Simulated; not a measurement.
Start from `C[CH2][Al]([CH3])[OH]` and change one atom or group to get `[CH3][Al]([OH])[AlH2]`.

PBE0-D4/def2-TZVP geometries, multiplicity 1. Each molecule was computed in one conformer, which needn't be the lowest.

```
                                                                                  property  `C[CH2][Al]([CH3])[OH]`
                                                         HOMO energy (PBE/def2-TZVPP) / eV                    -5.96
                                                       HOMO–LUMO gap (PBE/def2-TZVPP) / eV                     5.24
                                                        LUMO energy (PBE0/def2-TZVPP) / eV                     0.06
                                          size of the dipole moment (B3LYP/def2-TZVPP) / D                     1.31
ideal-gas entropy at 298 K and 1 bar (rigid rotor, harmonic PBE0-D4/def2-TZVP) / J/(mol·K)                      390
                                                        HOMO energy (PBE0/def2-TZVPP) / eV                    -7.24
```

(1) What does the change do to each property? (An estimate is asked.)

## Answers

(1) The calculation gave: 
| property | `[CH3][Al]([OH])[AlH2]` | shift |
| --- | --- | --- |
| HOMO energy (PBE/def2-TZVPP) / eV | -5.61 | 0.35 |
| HOMO–LUMO gap (PBE/def2-TZVPP) / eV | 2.76 | -2.48 |
| LUMO energy (PBE0/def2-TZVPP) / eV | -2.12 | -2.18 |
| size of the dipole moment (B3LYP/def2-TZVPP) / D | 0.31 | -1.00 |
| ideal-gas entropy at 298 K and 1 bar (rigid rotor, harmonic PBE0-D4/def2-TZVP) / J/(mol·K) | 380 | -10 |
| HOMO energy (PBE0/def2-TZVPP) / eV | -6.66 | 0.58 |

With PBE0 the HOMO rises by 0.58 eV and the LUMO falls by 2.18 eV, so the gap narrows by about 2.76 eV. PBE moves the HOMO by 0.35 eV and ωB97M-V by 0.87 eV. The zero-point energy changes by -134.9 kJ/mol with -12 modes. Dipoles are sizes alone; their direction can turn. Modes under 60 cm⁻¹, often nearly free rotors, make the harmonic entropy too high.

B3LYP here is the variant with VWN-RPA as its local correlation; programs differ in this.

Positive LUMOs are unbound, so they and the gaps depend on the basis.

Wall times of runs on species here (10 to 14 atoms): PBE0-D4/def2-TZVPP single point (2 runs), 2.9 to 3.9 s each; B97M-V/def2-TZVPP single point (2 runs), 4.7 to 13 s each; wB97M-V/def2-TZVPP single point (2 runs), 9 to 16 s each; PBE0-D4/def2-TZVP relaxation (2 runs), 35 s to 3.6 min each; PBE0-D4/def2-TZVP vibrational analysis (2 runs), 2.3 to 2.6 min each. They ran on 2 to 4 threads of Arm Neoverse V1 (where recorded). Some hosts were shared with other jobs. The program was a development build.
